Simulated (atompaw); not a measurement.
# Pseudopotential generation for Co: PAW (atompaw), PBE, scalar-relativistic.

```json
{"Element": "Co (Z = 27)", "Generator": "atompaw 4.2.0.5", "Type": "PAW", "Functional": "PBE", "Relativity": "scalar-relativistic", "Frozen core": "[Ne]", "Valence charge": "17", "Reference configuration": "3s2 3p6 3d7 4s2 4p0", "Partial waves": "3s (bound): rc 0.85 bohr; 4s (bound): rc 1.75 bohr; 3p (bound): rc 1.40 bohr; 4p (bound, empty): rc 1.70 bohr; 3d (bound): rc 1.75 bohr; 3d channel at 0.2 Ry: rc 1.75 bohr", "Local potential": "troulliermartins scheme with l = 3 at 0 Ry, radius 1.25 bohr", "Core correction": "smooth core density matched at 1.50 bohr", "Augmentation charge": "besselshape compensation charge, radius 1.55 bohr; PAW radius 1.75 bohr; waves and projectors: custom rrkj gramschmidtortho"}
```

All-electron outer shells of the reference configuration (PBE, scalar-relativistic, ld1.x):

```tsv
shell	level (eV)	outermost node (bohr)	outermost maximum (bohr)
2s	-899.00	0.08	0.21
2p	-769.94	–	0.17
3s	-102.40	0.31	0.66
3p	-65.64	0.28	0.68
3d	-8.20	–	0.66
4s	-5.47	0.96	2.32
4p	-1.28	1.05	3.25
```

Task: Does the generator finish with these settings?

Result: No. atompaw 4.2.0.5 stopped with "atompaw: The overlap operator has at least one negative eigenvalue!": the overlap operator built from these waves and projectors is not positive definite.

The atompaw run behind this lasted 18 s of wall time on one thread (processor not recorded).
